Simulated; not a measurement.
System: ZnHS, net charge 1, singlet state. SMILES: [SH][Zn+]
Geometry from a B3LYP-D3(BJ)/def2-TZVP optimisation:
```
S
H 1 1.3531
Zn 1 2.1729 2 91.79
```
Charge +1, spin multiplicity 1.

Wanted: vertical ionisation energy to the doublet, in eV. Terms: spin-orbit terms left out; non-relativistic; dispersion terms only where a functional's name holds one; open shells spin-unrestricted; each state is the SCF solution reached for its charge and spin; six Cartesian d functions in 6-31G* and its kin unless marked 5d; LANL2DZ with its own core potentials from Na on. First-principles rows: single points at B3LYP-D3(BJ) geometries. The spin state of an ion or metal species was assumed, not searched.

```
species            coefficient  E at B3LYP/6-31G* with LANL2DZ past Ar, Eh  E at wB97M-V/def2-TZVPD, Eh
-----------------  -----------  ---------------------------------------------------  ------------------------------------
charge 2, doublet           +1                                           -463.50587                           -2177.20749
charge 1, singlet           -1                                           -464.07716                           -2177.77876
```

 1 Eh = 27.2114 eV.

Problem. Work the quantity out at each level.

Solution. 
- B3LYP/6-31G* with LANL2DZ past Ar: the sum of coefficient times E is 0.57129 Eh, or 15.546 eV. Result: 15.55 eV.
- wB97M-V/def2-TZVPD: the sum of coefficient times E is 0.57127 Eh, or 15.545 eV. Result: 15.55 eV.
